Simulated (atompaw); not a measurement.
# erbium PAW (atompaw): all-electron and pseudo phase curves

erbium, PAW, made with atompaw 4.2.0.5 (LDA (PW92), scalar-relativistic). Core [Kr] 4d10, reference 4f12 5s2 5p6 5d0 6s0 6p0 (charge +2). Waves: 5s (bound): rc 1.55 bohr; 6s (bound, empty): rc 3.00 bohr; 5p (bound): rc 2.05 bohr; 6p (bound, empty): rc 3.00 bohr; 5d (bound, empty): rc 3.00 bohr; 5d channel at 0.5 Ry: rc 3.00 bohr; 4f (bound): rc 1.35 bohr; 4f channel at -0.25 Ry: rc 1.35 bohr. Local part: troulliermartins scheme with l = 4 at 0 Ry, radius 2.05 bohr. Core correction: smooth core density matched at 2.60 bohr. Augmentation charge: sinc compensation charge, radius 2.35 bohr; PAW radius 3.00 bohr; waves and projectors: custom polynom2 7 10 vanderbiltortho.

The phase is arctan(r·u′/u) with u = r·R(r), unwrapped; energies in Ry, scanned from -7 to 5 Ry. A pole is an energy at which the radial function vanishes at the test radius. The pseudo phase is shifted by a multiple of π to meet the all-electron one at the reference energy, and phase errors are pseudo minus all-electron; the curves can meet again beyond the range given. Levels narrower than the energy grid can be missing from the lists of poles.

```tsv
channel	radius (bohr)	reference energy (Ry)	poles, all-electron	poles, pseudo	unbroken range about the reference energy with phases within 0.05 rad	phase error 1 Ry above the reference energy (rad)
s	3.00	-1.09	-4.87, 0.89	-4.87, 0.39, 2.91	below 0.2	-0.035
p	3.00	-0.75	-2.92, 2.19	-2.92, 0.97	below -0.3	-0.130
d	3.00	-1.00	-0.43, 4.50	-0.43, 4.18	below 4.9	+0.000
f	3.00	-1.30	-1.28, 2.30	-1.28, 2.32	below 4.1	+0.000
```

Phases in the p channel:

```
E (Ry)  all-electron  pseudo
 -7.00         1.428   1.425
 -6.76         1.424   1.421
 -6.52         1.421   1.417
 -6.28         1.417   1.413
 -6.04         1.412   1.409
 -5.80         1.407   1.404
 -5.56         1.402   1.398
 -5.32         1.396   1.392
 -5.08         1.390   1.385
 -4.84         1.382   1.377
 -4.60         1.373   1.368
 -4.36         1.362   1.357
 -4.12         1.349   1.342
 -3.88         1.329   1.323
 -3.64         1.299   1.292
 -3.40         1.234   1.225
 -3.16         0.824   0.802
 -2.92        -1.577  -1.579
 -2.68        -1.722  -1.726
 -2.44        -1.774  -1.780
 -2.20        -1.812  -1.818
 -1.96        -1.848  -1.855
 -1.72        -1.889  -1.895
 -1.48        -1.940  -1.946
 -1.24        -2.010  -2.014
 -1.00        -2.113  -2.115
 -0.76        -2.284  -2.284
 -0.52        -2.596  -2.603
 -0.28        -3.147  -3.205
 -0.04        -3.755  -3.872
  0.20        -4.131  -4.260
  0.44        -4.333  -4.466
  0.68        -4.451  -4.596
  0.92        -4.528  -4.694
  1.16        -4.582  -4.786
  1.40        -4.623  -4.893
  1.64        -4.656  -5.054
  1.88        -4.683  -5.382
  2.12        -4.706  -6.184
  2.36        -4.727  -7.024
  2.60        -4.747  -7.364
  2.84        -4.766  -7.516
  3.08        -4.785  -7.601
  3.32        -4.806  -7.656
  3.56        -4.827  -7.695
  3.80        -4.852  -7.725
  4.04        -4.881  -7.748
  4.28        -4.918  -7.768
  4.52        -4.965  -7.784
  4.76        -5.033  -7.799
  5.00        -5.140  -7.811
```

The atompaw run behind this needed 7.3 s (wall time) on one thread (processor not recorded).
